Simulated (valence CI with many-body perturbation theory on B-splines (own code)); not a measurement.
# Level structure of Mc CX

Computed by valence CI with perturbative core correlation (CI+MBPT): four valence electrons over a frozen Dirac-Fock core [He], a basis of 11 s, 11 p, 9 d, 7 f, 5 g, 2 h, 1 i functions for each j, with the one-electron correlation potential Σ1, the two-electron term Σ2, the three-electron term Σ3, Breit, model QED; selected CI, second order for the rest (own B-spline code, finite nucleus).

The last digits are not significant, and no measured levels were compared; by estimate large intervals hold to a few tenths of a per cent, small ones and those within an open d or f shell to about a per cent. Among the levels kept, up to 310 cm⁻¹ of a level comes from second order outside the variational space, and about a tenth of that is noise between levels of different J, which matters for small intervals. The start configuration was taken from a lighter ion of the sequence.

Levels 1 to 45 of 91, with energies above the lowest level, (2s^2 2p1/2^2) J=0. "Leading %" is the weight of the configuration and term that name the level; weights of strongly mixed levels are sums over their largest components and can fall short. In the jj column 3d3/2^4 stands for four electrons in 3d with j = 3/2. Lifetimes count E1, E2, E3, M1 and M2 decay at the calculated energies, and are blank where another channel may lead or the interval is too uncertain; long ones can be off by a factor of two.

| No. | Configuration | Term | J | E (Ry) | Leading % | Lifetime | Second component | g | Leading jj |
| --- | --- | --- | --- | --- | --- | --- | --- | --- | --- |
| 1 | 2s2 2p2 | 3P | 0 | 0.0 | 67 |  | 33 % 2s2 2p2 1S |  | 2s^2 2p1/2^2 (100 %) |
| 2 | 2s2 2p2 | 3P | 1 | 961.0 | 100 | 91.7 fs |  | 1.424 | 2s^2 2p1/2 2p3/2 (100 %) |
| 3 | 2s2 2p2 | 1D | 2 | 961.5 | 66 | 2.18 ps | 34 % 2s2 2p2 3P | 1.061 | 2s^2 2p1/2 2p3/2 (100 %) |
| 4 | 2s 2p3 | 3P° | 2 | 998.4 | 50 | 5.79 ps | 23 % 2s 2p3 5S° | 1.401 | 2s 2p1/2^2 2p3/2 (100 %) |
| 5 | 2s 2p3 | 1P° | 1 | 1011.3 | 33 | 569 as | 28 % 2s 2p3 3D° | 1.085 | 2s 2p1/2^2 2p3/2 (100 %) |
| 6 | 2s2 2p2 | 3P | 2 | 1934.2 | 66 | 23.4 fs | 33 % 2s2 2p2 1D | 1.240 | 2s^2 2p3/2^2 (99 %) |
| 7 | 2s2 2p2 | 1S | 0 | 1943.5 | 66 | 22.8 fs | 33 % 2s2 2p2 3P |  | 2s^2 2p3/2^2 (99 %) |
| 8 | 2s 2p3 | 5S° | 2 | 1959.1 | 52 | 2.23 fs | 44 % 2s 2p3 3D° | 1.497 | 2s 2p1/2 2p3/2^2 (100 %) |
| 9 | 2s 2p3 | 3D° | 3 | 1961.4 | 100 | 2.37 fs |  | 1.222 | 2s 2p1/2 2p3/2^2 (100 %) |
| 10 | 2s 2p3 | 3P° | 0 | 1974.2 | 100 | 739 as |  |  | 2s 2p1/2 2p3/2^2 (100 %) |
| 11 | 2s 2p3 | 1D° | 2 | 1976.4 | 74 | 378 as | 22 % 2s 2p3 3D° | 0.977 | 2s 2p1/2 2p3/2^2 (100 %) |
| 12 | 2s 2p3 | 3S° | 1 | 1976.8 | 38 | 440 as | 31 % 2s 2p3 3D° | 1.241 | 2s 2p1/2 2p3/2^2 (100 %) |
| 13 | 2s 2p3 | 3P° | 1 | 1977.0 | 46 | 557 as | 23 % 2s 2p3 1P° | 1.214 | 2s 2p1/2 2p3/2^2 (100 %) |
| 14 | 2p4 | 3P | 2 | 2016.5 | 66 | 387 as | 33 % 2p4 1D | 1.243 | 2p1/2^2 2p3/2^2 (99 %) |
| 15 | 2p4 | 1S | 0 | 2025.9 | 66 | 375 as | 33 % 2p4 3P |  | 2p1/2^2 2p3/2^2 (99 %) |
| 16 | 2s2 2p 3s | 3P° | 0 | 2436.0 | 100 | 387 as |  |  | 2s^2 2p1/2 3s (100 %) |
| 17 | 2s2 2p 3s | 3P° | 1 | 2436.0 | 67 | 341 as | 33 % 2s2 2p 3s 1P° | 1.227 | 2s^2 2p1/2 3s (100 %) |
| 18 | 2s2 2p 3p | 3D | 1 | 2445.3 | 74 | 24.2 fs | 22 % 2s2 2p 3p 1P | 0.559 | 2s^2 2p1/2 3p1/2 (100 %) |
| 19 | 2s2 2p 3p | 3P | 0 | 2455.1 | 65 | 8.34 fs | 32 % 2s2 2p 3p 1S |  | 2s^2 2p1/2 3p1/2 (97 %) |
| 20 | 2s 2p2 3s | 5P | 1 | 2471.3 | 38 | 384 as | 33 % 2s 2p2 3s 3S | 1.904 | 2s 2p1/2^2 3s (100 %) |
| 21 | 2s 2p2 3s | 3P | 0 | 2478.8 | 65 | 410 as | 32 % 2s 2p2 3s 1S |  | 2s 2p1/2^2 3s (97 %) |
| 22 | 2s 2p2 3p | 3P° | 1 | 2482.5 | 33 | 216 as | 19 % 2s 2p2 3p 5D° | 1.236 | 2s 2p1/2^2 3p1/2 (100 %) |
| 23 | 2s 2p2 3p | 3P° | 0 | 2483.4 | 55 | 19.0 fs | 38 % 2s 2p2 3p 5D° |  | 2s 2p1/2^2 3p1/2 (100 %) |
| 24 | 2s2 2p 3p | 3D | 2 | 2733.1 | 50 | 3.87 fs | 33 % 2s2 2p 3p 1D | 1.098 | 2s^2 2p1/2 3p3/2 (100 %) |
| 25 | 2s2 2p 3p | 3P | 1 | 2733.4 | 50 | 4.06 fs | 30 % 2s2 2p 3p 3S | 1.488 | 2s^2 2p1/2 3p3/2 (100 %) |
| 26 | 2s2 2p 3d | 3F° | 2 | 2741.3 | 75 | 568 as | 20 % 2s2 2p 3d 1D° | 0.697 | 2s^2 2p1/2 3d3/2 (100 %) |
| 27 | 2s2 2p 3d | 3D° | 1 | 2743.2 | 50 | 62.4 as | 33 % 2s2 2p 3d 1P° | 0.821 | 2s^2 2p1/2 3d3/2 (100 %) |
| 28 | 2s 2p2 3p | 3P° | 2 | 2768.6 | 38 | 3.96 fs | 17 % 2s 2p2 3p 5P° | 1.437 | 2s 2p1/2^2 3p3/2 (100 %) |
| 29 | 2s 2p2 3p | 3D° | 1 | 2770.0 | 28 | 688 as | 22 % 2s 2p2 3p 1P° | 1.148 | 2s 2p1/2^2 3p3/2 (100 %) |
| 30 | 2s 2p2 3d | 3D | 2 | 2777.1 | 30 | 509 as | 16 % 2s 2p2 3d 3F | 1.038 | 2s 2p1/2^2 3d3/2 (100 %) |
| 31 | 2s 2p2 3d | 3D | 1 | 2777.1 | 49 | 590 as | 32 % 2s 2p2 3d 5F | 0.481 | 2s 2p1/2^2 3d3/2 (100 %) |
| 32 | 2s2 2p 3d | 3F° | 3 | 2797.8 | 45 | 106 as | 33 % 2s2 2p 3d 1F° | 1.055 | 2s^2 2p1/2 3d5/2 (100 %) |
| 33 | 2s2 2p 3d | 3P° | 2 | 2797.8 | 48 | 105 as | 36 % 2s2 2p 3d 3D° | 1.272 | 2s^2 2p1/2 3d5/2 (100 %) |
| 34 | 2s 2p2 3d | 3D | 3 | 2832.2 | 40 | 106 as | 15 % 2s 2p2 3d 5D | 1.281 | 2s 2p1/2^2 3d5/2 (100 %) |
| 35 | 2s 2p2 3d | 3D | 2 | 2834.1 | 27 | 104 as | 23 % 2s 2p2 3d 3F | 1.043 | 2s 2p1/2^2 3d5/2 (100 %) |
| 36 | 2s 2p3 | 3P° | 2 | 2942.9 | 50 | 749 as | 22 % 2s 2p3 5S° | 1.390 | 2s 2p3/2^3 (100 %) |
| 37 | 2s 2p3 | 1P° | 1 | 2955.8 | 34 | 316 as | 27 % 2s 2p3 3D° | 1.092 | 2s 2p3/2^3 (100 %) |
| 38 | 2p4 | 3P | 1 | 2985.8 | 100 | 251 as |  | 1.424 | 2p1/2 2p3/2^3 (100 %) |
| 39 | 2p4 | 1D | 2 | 2986.3 | 67 | 253 as | 33 % 2p4 3P | 1.058 | 2p1/2 2p3/2^3 (100 %) |
| 40 | 2s2 2p 4s | 3P° | 0 | 3244.9 | 100 | 589 as |  |  | 2s^2 2p1/2 4s (100 %) |
| 41 | 2s2 2p 4s | 3P° | 1 | 3245.1 | 67 | 539 as | 33 % 2s2 2p 4s 1P° | 1.241 | 2s^2 2p1/2 4s (100 %) |
| 42 | 2s2 2p 4p | 3D | 1 | 3248.6 | 74 | 926 as | 22 % 2s2 2p 4p 1P | 0.572 | 2s^2 2p1/2 4p1/2 (100 %) |
| 43 | 2s2 2p 4p | 3P | 0 | 3251.4 | 67 | 942 as | 33 % 2s2 2p 4p 1S |  | 2s^2 2p1/2 4p1/2 (100 %) |
| 44 | 2s 2p2 4s | 5P | 1 | 3280.0 | 38 | 589 as | 33 % 2s 2p2 4s 3S | 1.919 | 2s 2p1/2^2 4s (100 %) |
| 45 | 2s 2p2 4s | 3P | 0 | 3281.9 | 67 | 604 as | 33 % 2s 2p2 4s 1S |  | 2s 2p1/2^2 4s (100 %) |

Where two levels of one J and parity lie close, their mixing, g and order are uncertain.

The ionisation energy to 2s2 2p 2P°_1/2 of the next ion comes out as 56737 eV. All 91 levels together are meant to be complete up to 3542.2 Ry.

Cost: the run behind this took 5.7 min on one thread of Intel Xeon Platinum 8375C (Ice Lake). The host was shared with other jobs.
